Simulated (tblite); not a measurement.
Species: C6H7FO2.
SMILES with atom numbers: `[O:1]=[C:2]1[CH2:3][CH:4]=[CH:5][O:6][C@@H:7]1[CH2:8][F:9]` (hydrogens: H10, H11 on C3; H12 on C4; H13 on C5; H14 on C7; H15, H16 on C8)

The geometry is computed with GFN2-xTB (gas phase).

Question: List the bond lengths, angles and torsions at this level.

Answer: 
| bond | length (Å) |
| --- | --- |
| O1=C2 | 1.203 |
| C2–C3 | 1.503 |
| C3–C4 | 1.500 |
| C4=C5 | 1.324 |
| C5–O6 | 1.356 |
| O6–C7 | 1.419 |
| C7–C8 | 1.527 |
| C8–F9 | 1.370 |
| C2–C7 | 1.534 |
| C3–H10 | 1.093 |
| C3–H11 | 1.097 |
| C4–H12 | 1.076 |
| C5–H13 | 1.080 |
| C7–H14 | 1.105 |
| C8–H15 | 1.093 |
| C8–H16 | 1.095 |

A selection of angles:
| angle | degrees |
| --- | --- |
| O1–C2–C3 | 124.0 |
| O1–C2–C7 | 122.4 |
| C3–C2–C7 | 113.6 |
| C2–C3–C4 | 111.8 |
| C3–C4–C5 | 121.9 |
| C4–C5–O6 | 125.6 |
| C5–O6–C7 | 116.5 |
| O6–C7–C8 | 108.4 |
| C2–C7–O6 | 112.8 |
| C2–C7–C8 | 112.0 |
| C7–C8–F9 | 110.7 |

Torsions: O1–C2–C3–C4 -151° (antiperiplanar); C2–C3–C4–C5 -6° (synperiplanar); C3–C4–C5–O6 -4° (synperiplanar); C4–C5–O6–C7 -14° (synperiplanar); C5–O6–C7–C8 165° (antiperiplanar); O6–C7–C8–F9 93° (anticlinal); O1–C2–C7–O6 133° (anticlinal).

Of the pairs four or more bonds apart, O1···H16 is among the closest relative to their van der Waals radii: 2.32 Å, 85 % of the sum of Bondi's values. The 5 C–C bonds span 1.324 Å (C4=C5, drawn double) to 1.534 Å (C2–C7, drawn single), a spread of 0.210 Å. The 6-membered ring C2–C3–C4–C5–O6–C7 has internal angles of 111.8° to 125.6° (sum 702°, against 720° for a flat polygon); it is puckered, 0.16 Å rms from its mean plane, widest ring torsion 49°. The 3 C–O bonds span 1.203 Å (O1=C2, drawn double) to 1.419 Å (O6–C7, drawn single), a spread of 0.216 Å.

Point group: C1 (no symmetry element, even within 0.4 Å). Its GFN2-xTB frequencies are all real (lowest 43 cm⁻¹). One conformer, not necessarily the lowest. 3 starts were optimised and ended at 0.00, 0.00 and 0.02 kcal/mol (GFN2-xTB); the lowest of these is shown.

Wall times with 16 atoms in the input: GFN2-xTB harmonic vibrations run, 0.84 s; GFN2-xTB geometry optimisation, 1.8 s. They ran on one thread of Arm Neoverse N1. The times give a sense of scale, and aren't a controlled comparison. The hosts were shared with other jobs, which can slow a run.
